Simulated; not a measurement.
Neutral meitnerium, configuration [Rn] 5f14 6d7 7s1 7d1 (a chosen configuration; the ground configuration is not known). Method: Dirac Kohn-Sham, XLYP, spin-unpolarised, spherical densities, finite nucleus; open shells fill j = l - 1/2 first; Fermi nuclear charge, rms radius 6.02 fm (estimated from 0.836 A^(1/3) + 0.57 fm); computed with a radial shooting solver on a logarithmic mesh with Libxc functionals.

Normalised radial functions P(r) = r R(r) (large component), r in bohr:

```
   r/bohr * 6d5/2 (the largest magnitude, 0.781, reaches the edge; | marks zero)
0.0004619                             *
 0.000662                             *
0.0009413                             *
 0.001349                             *
 0.001918                             *
  0.00275                             *
 0.003941                             *
 0.005604                             *
 0.008033                             *
  0.01142                             *
  0.01637                             |*
  0.02347                             | *
  0.03337                             |  *
  0.04782                             |    *
    0.068                             |     *
  0.09747                             |   *
   0.1397                           * |
   0.1986                     *       |
   0.2847                         *   |
   0.4049                             |        *
   0.5803                             |          *
   0.8318                        *    |
    1.183       *                     |
    1.695  *                          |
     2.41         *                   |
    3.455                   *         |
    4.952                          *  |
    7.041                            *|
    10.09                             *
    14.35                             *
    20.57                             *
    29.48                             *
```

6d5/2: eigenvalue -9.819 eV, 3 radial nodes at r = 0.126, 0.321, 0.768 bohr, <r> = 2.00 bohr, 90 % of the charge inside 3.08 bohr.

Run time: the calculation behind this took 0.25 s of wall time on one thread of Intel Xeon Platinum 8375C. The host was shared, so the time is rough.
